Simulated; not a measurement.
Consider the redistribution: `C[N](C)[Mg][F]` + `N[SiH2][SiH](F)S` → `C[N](C)[Mg][NH2]` + `F[SiH2][SiH](F)S`.

Computed with an electronic-structure code on PBE0-D4/def2-TZVP structures; ΔE is electronic, products minus reactants. CBS: MP2 limit from def2 TZ/QZ plus the TZ coupled-cluster correction, frozen cores. For Mg outer-core shells are correlated without core-valence functions, which leaves a few kJ/mol of doubt a bond. Each species was taken in one conformer, which may not be the lowest.

```tsv
species	CCSD/CBS(def2) energy (Eh)
`C[N](C)[Mg][F]`	-434.14100
`N[SiH2][SiH](F)S`	-1134.12348
`C[N](C)[Mg][NH2]`	-390.20619
`F[SiH2][SiH](F)S`	-1178.04150
```

(1) Work out ΔE.

Largest T1 diagnostic among the species: 0.012.

Answers

(1) ΔE = (-390.20619) + (-1178.04150) − (-434.14100) − (-1134.12348) = 0.01679 Eh = +0.46 eV. CCSD(T)/CBS gives +0.47 eV.

In def2-TZVPP, CCSD(T) changes the Hartree–Fock value by +0.07 eV (the triples alone add +0.01 eV) and MP2 changes it by +0.11 eV. The D4 term adds +0.05 eV with B3LYP and +0.03 eV with PBE0; it sums over pairs of atoms, weighted by their polarisabilities, and B3LYP, whose exchange is more repulsive, gets the larger term.

B3LYP here is the variant with VWN-RPA as its local correlation; programs differ in this.

Wall times of runs on species here (9 to 13 atoms): PBE0-D4/def2-TZVPP single point (4 runs), 1.7 to 4.1 s each; CCSD(T)/def2-TZVPP single point (4 runs), 63 s to 3.5 min each. They ran on 4 threads of various Arm Neoverse and Intel Xeon processors. The hosts were shared with other jobs. The program was a development build.
